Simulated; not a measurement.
Program: an electronic-structure code.

Input:

```yaml
crystal:
  periodic: [false, false, false]
  atoms:
    - { symbol: Si, position_ang: [-0.515645, 0.723937, 0.189233] }
    - { symbol: "N", position_ang: [-0.465693, 0.385463, 1.825375] }
    - { symbol: H, position_ang: [-0.896636, 0.959225, 2.516838] }
    - { symbol: H, position_ang: [0.144075, -0.308159, 2.203707] }
    - { symbol: F, position_ang: [-0.204793, -0.583182, -0.628567] }
    - { symbol: F, position_ang: [0.512698, 1.800669, -0.323218] }
    - { symbol: F, position_ang: [-1.930115, 1.275875, -0.213855] }
    - { symbol: P, position_ang: [1.876614, -2.725184, 1.250044] }
    - { symbol: H, position_ang: [2.736646, -3.680586, 1.808951] }
    - { symbol: H, position_ang: [2.663928, -2.458088, 0.123039] }
    - { symbol: H, position_ang: [1.024022, -3.641169, 0.621553] }
basis:
  gaussian: { orbitals: "6-31G*" }
hamiltonian:
  xc: hf
neb:
  order_check: false
  images: 8
  f_tol: 0.05
  max_iterations: 8
  climbing: false
  final_atoms:
    - { symbol: Si, position_ang: [0.44029334, -0.25412065, -0.32189195] }
    - { symbol: "N", position_ang: [-0.00442945, -0.43641739, 2.54191815] }
    - { symbol: H, position_ang: [-0.95274859, -0.7397144, 2.66398516] }
    - { symbol: H, position_ang: [0.01283871, 0.55498434, 2.69332481] }
    - { symbol: F, position_ang: [0.65211205, -0.04797277, -1.87800661] }
    - { symbol: F, position_ang: [0.75888256, 1.165693, 0.28946418] }
    - { symbol: F, position_ang: [-1.10515083, -0.52549555, -0.15675603] }
    - { symbol: P, position_ang: [1.82523664, -1.87213841, 0.32444002] }
    - { symbol: H, position_ang: [0.85880857, -2.7255343, 0.86612449] }
    - { symbol: H, position_ang: [1.9163153, -2.51403044, -0.91963024] }
    - { symbol: H, position_ang: [0.54294269, -0.85645242, 3.27012801] }
  initial_path:
    images:
      - { positions_ang: [[-0.515645, 0.723937, 0.189233], [-0.465693, 0.385463, 1.825375], [-0.896636, 0.959225, 2.516838], [0.144075, -0.308159, 2.203707], [-0.204793, -0.583182, -0.628567], [0.512698, 1.800669, -0.323218], [-1.930115, 1.275875, -0.213855], [1.876614, -2.725184, 1.250044], [2.736646, -3.680586, 1.808951], [2.663928, -2.458088, 0.123039], [1.024022, -3.641169, 0.621553]] }
      - { positions_ang: [[-0.38911523, 0.57725505, 0.15442186], [-0.34048472, 0.29911874, 1.90887016], [-0.87284338, 0.69954189, 2.56711899], [0.33573688, -0.20179683, 2.31807906], [0.18199012, -0.4662048, -0.60690265], [0.26916701, 1.72051617, -0.349584], [-1.68385455, 0.73840819, -0.28116783], [1.72122889, -2.57180093, 1.13392577], [2.18952164, -3.55663077, 1.53879827], [2.58599289, -2.41388746, 0.07467464], [0.94776144, -3.07571825, 0.91486573]] }
      - { positions_ang: [[-0.26258547, 0.43057311, 0.11961072], [-0.21527643, 0.21277447, 1.99236533], [-0.84905076, 0.43985879, 2.61739997], [0.52739876, -0.09543467, 2.43245112], [0.56877325, -0.3492276, -0.5852383], [0.02563602, 1.64036335, -0.37594999], [-1.4375941, 0.20094138, -0.34848066], [1.56584378, -2.41841786, 1.01780754], [1.64239727, -3.43267555, 1.26864553], [2.50805779, -2.36968692, 0.02631028], [0.87150089, -2.5102675, 1.20817846]] }
      - { positions_ang: [[-0.1360557, 0.28389116, 0.08479957], [-0.09006815, 0.12643021, 2.07586049], [-0.82525813, 0.18017568, 2.66768096], [0.71906064, 0.0109275, 2.54682318], [0.95555637, -0.23225041, -0.56357394], [-0.21789498, 1.56021052, -0.40231599], [-1.19133365, -0.33652543, -0.4157935], [1.41045867, -2.2650348, 0.9016893], [1.09527291, -3.30872032, 0.9984928], [2.43012268, -2.32548637, -0.02205407], [0.79524033, -1.94481675, 1.50149119]] }
      - { positions_ang: [[-0.00952593, 0.13720921, 0.04998843], [0.03514014, 0.04008594, 2.15935566], [-0.80146551, -0.07950743, 2.71796195], [0.91072251, 0.11728967, 2.66119524], [1.34233949, -0.11527321, -0.54190959], [-0.46142597, 1.4800577, -0.42868198], [-0.94507319, -0.87399224, -0.48310633], [1.25507356, -2.11165173, 0.78557107], [0.54814854, -3.1847651, 0.72834006], [2.35218758, -2.28128583, -0.07041843], [0.71897978, -1.379366, 1.79480392]] }
      - { positions_ang: [[0.09668944, 0.02853614, -0.00680323], [0.08639164, -0.0512341, 2.23897156], [-0.80770025, -0.26827847, 2.73431163], [0.8961407, 0.21319448, 2.71559722], [1.43755117, -0.05580552, -0.68073621], [-0.43407213, 1.40950481, -0.36060618], [-0.85341051, -1.07414452, -0.476762], [1.24936497, -2.01686889, 0.68272618], [0.33949994, -3.07864824, 0.62358156], [2.2691195, -2.28750166, -0.18627057], [0.66552652, -1.06995304, 2.08909003]] }
      - { positions_ang: [[0.18259042, -0.04212806, -0.08557541], [0.06368637, -0.14752992, 2.31470821], [-0.84396233, -0.38613745, 2.71673002], [0.67531521, 0.29864195, 2.71002912], [1.24119139, -0.05384733, -0.98005381], [-0.13583345, 1.34855186, -0.19808859], [-0.91634559, -0.93698228, -0.39676051], [1.39333289, -1.98068627, 0.59315464], [0.4693271, -2.99036976, 0.6842173], [2.18091845, -2.34413385, -0.36961049], [0.63488056, -1.01657789, 2.38434952]] }
      - { positions_ang: [[0.26849139, -0.11279225, -0.16434759], [0.0409811, -0.24382575, 2.39044486], [-0.88022442, -0.50399643, 2.6991484], [0.45448971, 0.38408941, 2.70446102], [1.04483161, -0.05188914, -1.27937141], [0.16240522, 1.28759891, -0.035571], [-0.97928067, -0.79982004, -0.31675902], [1.5373008, -1.94450365, 0.5035831], [0.59915426, -2.90209127, 0.74485303], [2.0927174, -2.40076605, -0.5529504], [0.6042346, -0.96320273, 2.67960902]] }
      - { positions_ang: [[0.35439237, -0.18345645, -0.24311977], [0.01827582, -0.34012157, 2.4661815], [-0.9164865, -0.62185542, 2.68156678], [0.23366421, 0.46953687, 2.69889291], [0.84847183, -0.04993096, -1.57868901], [0.46064389, 1.22664595, 0.12694659], [-1.04221575, -0.66265779, -0.23675753], [1.68126872, -1.90832103, 0.41401156], [0.72898141, -2.81381279, 0.80548876], [2.00451635, -2.45739825, -0.73629032], [0.57358864, -0.90982758, 2.97486852]] }
      - { positions_ang: [[0.44029334, -0.25412065, -0.32189195], [-0.00442945, -0.43641739, 2.54191815], [-0.95274859, -0.7397144, 2.66398516], [0.01283871, 0.55498434, 2.69332481], [0.65211205, -0.04797277, -1.87800661], [0.75888256, 1.165693, 0.28946418], [-1.10515083, -0.52549555, -0.15675603], [1.82523664, -1.87213841, 0.32444002], [0.85880857, -2.7255343, 0.86612449], [1.9163153, -2.51403044, -0.91963024], [0.54294269, -0.85645242, 3.27012801]] }
  spring: -5.0
```

Run as:

```bash
$ dft run input.yaml --threads 2 --pin off --max-ram 3072MiB --backend cpu --events-out ev --progress --plain --runs-dir out
```

Problem. Does this input run?

Solution. The program refused the input.

```
Error: invalid value for `neb.spring`: must be finite and > 0; got -5 eV/Å²
```

The run behind this (11 atoms in its input) lasted 0.04 s of wall time on 2 threads of Arm Neoverse N1. The host was shared, and the program was a development build.
